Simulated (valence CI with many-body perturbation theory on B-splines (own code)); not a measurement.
# Mc³²⁺: M1 decay

Computed by configuration interaction combined with many-body perturbation theory (CI+MBPT): five valence electrons over a frozen Dirac-Fock core [Xe] 4f14 5d10, a basis of 7 s, 7 p, 7 d, 7 f, 4 g, 2 h functions for each j, with the one-electron correlation potential Σ1 (screened to all orders), the two-electron term Σ2, the three-electron term Σ3, Breit, model QED; selected single and double excitations, second order for the rest, scaled by the run's own slope (own B-spline code, finite nucleus).

The last digits are not significant, and no measured levels were compared; by estimate large intervals hold to a few tenths of a per cent, small ones and those within an open d or f shell to about a per cent. Among the levels kept, up to 990 cm⁻¹ of a level comes from second order outside the variational space, and about a tenth of that is noise between levels of different J, which matters for small intervals. The start configuration was taken from a lighter ion of the sequence.

Lines 1 to 50 of 120 in falling wavelength, among levels below 293580 cm⁻¹, chosen from the decays that carry over 1 % of a level's rate. Wavelengths and rates use the calculated energies. S is in atomic units (e²a₀⁴ for E2 and M2, e²a₀⁶ for E3), for M1 in squared Bohr magnetons. Weak lines are less certain than strong ones. Lines between different terms over intervals too small for the method are left out, as are lines whose strength nearly cancels. Where a level lies close to another of its J and parity, the split of strength between their lines is uncertain.

Levels are named by their leading jj configuration (3d3/2^4 stands for four electrons in 3d with j = 3/2), which in mixed levels can hold well under half, so a name can repeat and another be missing. Letters in brackets count levels of one name in rising energy.

| λ vac (nm) | Upper | Lower | Type | A (s⁻¹) | S (a.u.) |
| --- | --- | --- | --- | --- | --- |
| 6720 | (5f5/2^3 5f7/2^2) J=21/2 | (5f5/2^3 5f7/2^2) J=19/2 | M1 | 2.85e-02 | 7.05e+00 |
| 2997 | (5f5/2^4 5f7/2) J=13/2 | (5f5/2^4 5f7/2) J=11/2 [a] | M1 | 5.45e-01 | 7.61e+00 |
| 1708 | (5f5/2^3 5f7/2^2) J=17/2 [b] | (5f5/2^3 5f7/2^2) J=15/2 [b] | M1 | 1.75e+00 | 5.82e+00 |
| 1638 | (5f5/2^4 5f7/2) J=11/2 [a] | (5f5/2^4 5f7/2) J=9/2 [a] | M1 | 4.42e+00 | 8.64e+00 |
| 1343 | (5f5/2^4 5f7/2) J=1/2 | (5f5/2^4 5f7/2) J=3/2 [a] | M1 | 2.14e+01 | 3.84e+00 |
| 1111 | (5f5/2^4 5f7/2) J=3/2 [b] | (5f5/2^4 5f7/2) J=5/2 [b] | M1 | 7.89e+00 | 1.60e+00 |
| 1051 | (5f5/2^4 5f7/2) J=13/2 | (5f5/2^4 5f7/2) J=15/2 | M1 | 8.17e+00 | 4.92e+00 |
| 956.7 | (5f5/2^4 5f7/2) J=9/2 [b] | (5f5/2^4 5f7/2) J=7/2 [b] | M1 | 2.20e+01 | 7.14e+00 |
| 834.7 | (5f5/2^4 5f7/2) J=11/2 [b] | (5f5/2^4 5f7/2) J=9/2 [b] | M1 | 1.96e+01 | 5.08e+00 |
| 710.0 | (5f5/2^3 5f7/2^2) J=19/2 | (5f5/2^3 5f7/2^2) J=17/2 [a] | M1 | 4.13e+01 | 1.10e+01 |
| 695.0 | (5f5/2^4 6s) J=9/2 | (5f5/2^4 6s) J=7/2 | M1 | 9.60e+01 | 1.20e+01 |
| 594.8 | (5f5/2^4 5f7/2) J=5/2 [b] | (5f5/2^4 5f7/2) J=7/2 [b] | M1 | 5.12e+01 | 2.40e+00 |
| 585.2 | (5f5/2^4 5f7/2) J=9/2 [b] | (5f5/2^4 5f7/2) J=11/2 [a] | M1 | 1.83e+01 | 1.36e+00 |
| 582.6 | (5f5/2^3 5f7/2^2) J=17/2 [b] | (5f5/2^3 5f7/2^2) J=17/2 [a] | M1 | 1.40e+00 | 1.85e-01 |
| 546.8 | (5f5/2^3 5f7/2 6s) J=13/2 [a] | (5f5/2^3 5f7/2 6s) J=11/2 [a] | M1 | 2.17e+02 | 1.84e+01 |
| 514.9 | (5f5/2^3 5f7/2^2) J=7/2 [b] | (5f5/2^3 5f7/2^2) J=5/2 [a] | M1 | 1.35e+02 | 5.46e+00 |
| 438.1 | (5f5/2^4 5f7/2) J=9/2 [a] | (5f5/2^4 5f7/2) J=7/2 [a] | M1 | 3.30e+02 | 1.03e+01 |
| 431.2 | (5f5/2^4 5f7/2) J=9/2 [b] | (5f5/2^4 5f7/2) J=9/2 [a] | M1 | 2.61e+01 | 7.75e-01 |
| 397.5 | (5f5/2^3 5f7/2^2) J=17/2 [b] | (5f5/2^3 5f7/2^2) J=15/2 [a] | M1 | 1.97e+00 | 8.27e-02 |
| 388.6 | (5f5/2^4 5f7/2) J=11/2 [b] | (5f5/2^4 5f7/2) J=13/2 | M1 | 6.36e+01 | 1.66e+00 |
| 353.6 | (5f5/2^3 5f7/2^2) J=9/2 [c] | (5f5/2^3 5f7/2^2) J=9/2 [a] | M1 | 1.46e+02 | 2.38e+00 |
| 344.0 | (5f5/2^4 5f7/2) J=11/2 [b] | (5f5/2^4 5f7/2) J=11/2 [a] | M1 | 2.47e+01 | 4.47e-01 |
| 331.2 | (5f5/2^4 5f7/2) J=7/2 [b] | (5f5/2^4 5f7/2) J=5/2 [a] | M1 | 5.69e+02 | 6.14e+00 |
| 286.1 | (5f5/2^3 5f7/2^2) J=13/2 [a] | (5f5/2^4 5f7/2) J=11/2 [b] | M1 | 1.04e+02 | 1.27e+00 |
| 284.3 | (5f5/2^4 5f7/2) J=11/2 [b] | (5f5/2^4 5f7/2) J=9/2 [a] | M1 | 4.84e+01 | 4.95e-01 |
| 281.2 | (5f5/2^4 5f7/2) J=7/2 [b] | (5f5/2^4 5f7/2) J=7/2 [a] | M1 | 3.05e+02 | 2.01e+00 |
| 230.8 | (5f5/2^3 5f7/2^2) J=11/2 [a] | (5f5/2^4 5f7/2) J=9/2 [b] | M1 | 2.14e+02 | 1.17e+00 |
| 229.5 | (5f5/2^4 5f7/2) J=5/2 [b] | (5f5/2^4 5f7/2) J=3/2 [a] | M1 | 4.11e+02 | 1.11e+00 |
| 221.6 | (5f5/2^4 5f7/2) J=3/2 [b] | (5f5/2^4 5f7/2) J=1/2 | M1 | 4.12e+01 | 6.65e-02 |
| 217.9 | (5f5/2^3 5f7/2^2) J=9/2 [b] | (5f5/2^4 5f7/2) J=11/2 [b] | M1 | 3.35e+02 | 1.28e+00 |
| 217.3 | (5f5/2^4 5f7/2) J=9/2 [b] | (5f5/2^4 5f7/2) J=7/2 [a] | M1 | 2.66e+02 | 1.01e+00 |
| 215.5 | (5f5/2^4 5f7/2) J=7/2 [c] | (5f5/2^4 5f7/2) J=5/2 [b] | M1 | 3.26e+02 | 9.68e-01 |
| 213.3 | (5f5/2^3 5f7/2^2) J=3/2 [b] | (5f5/2^4 5f7/2) J=3/2 [b] | M1 | 8.46e+02 | 1.22e+00 |
| 212.7 | (5f5/2^4 5f7/2) J=5/2 [b] | (5f5/2^4 5f7/2) J=5/2 [a] | M1 | 2.54e+02 | 5.44e-01 |
| 206.6 | (5f5/2^3 5f7/2^2) J=5/2 [b] | (5f5/2^4 5f7/2) J=5/2 [b] | M1 | 6.04e+02 | 1.18e+00 |
| 201.1 | (5f5/2^4 6s) J=1/2 | (5f5/2^4 6s) J=3/2 | M1 | 2.07e+01 | 1.25e-02 |
| 190.9 | (5f5/2^4 5f7/2) J=5/2 [b] | (5f5/2^4 5f7/2) J=7/2 [a] | M1 | 2.17e+02 | 3.36e-01 |
| 190.2 | (5f5/2^4 5f7/2) J=3/2 [b] | (5f5/2^4 5f7/2) J=3/2 [a] | M1 | 5.94e+01 | 6.06e-02 |
| 189.6 | (5f5/2^4 5f7/2) J=7/2 [c] | (5f5/2^4 5f7/2) J=9/2 [b] | M1 | 3.27e+02 | 6.61e-01 |
| 184.2 | (5f5/2^3 5f7/2^2) J=11/2 [b] | (5f5/2^4 5f7/2) J=11/2 [b] | M1 | 2.10e+02 | 5.84e-01 |
| 183.0 | (5f5/2^3 5f7/2^2) J=7/2 [a] | (5f5/2^4 5f7/2) J=7/2 [b] | M1 | 1.70e+03 | 3.08e+00 |
| 180.5 | (5f5/2^3 5f7/2 6s) J=1/2 [a] | (5f5/2^4 6s) J=3/2 | M1 | 4.29e+03 | 1.87e+00 |
| 179.0 | (5f5/2^3 5f7/2^2) J=3/2 [b] | (5f5/2^4 5f7/2) J=5/2 [b] | M1 | 1.39e+03 | 1.19e+00 |
| 178.5 | (5f5/2^4 5f7/2) J=3/2 [b] | (5f5/2^4 5f7/2) J=5/2 [a] | M1 | 4.72e+01 | 3.98e-02 |
| 175.0 | (5f5/2^3 5f7/2^2) J=15/2 [a] | (5f5/2^4 5f7/2) J=13/2 | M1 | 1.13e+03 | 3.59e+00 |
| 173.9 | (5f5/2^3 5f7/2^2) J=9/2 [a] | (5f5/2^4 5f7/2) J=9/2 [a] | M1 | 1.79e+03 | 3.48e+00 |
| 172.8 | (5f5/2^3 5f7/2^2) J=9/2 [b] | (5f5/2^4 5f7/2) J=9/2 [b] | M1 | 3.37e+03 | 6.44e+00 |
| 170.6 | (5f5/2^3 5f7/2 6s) J=11/2 [a] | (5f5/2^4 6s) J=9/2 | M1 | 8.82e+03 | 1.95e+01 |
| 168.5 | (5f5/2^3 5f7/2 6s) J=9/2 [a] | (5f5/2^4 6s) J=9/2 | M1 | 6.27e+02 | 1.11e+00 |
| 168.2 | (5f5/2^3 5f7/2 6s) J=5/2 [a] | (5f5/2^4 6s) J=5/2 | M1 | 7.48e+02 | 7.92e-01 |

Cost: the run behind this took 21 min on one thread of Intel Xeon at 2.3 GHz. The host was shared, so the time is rough.
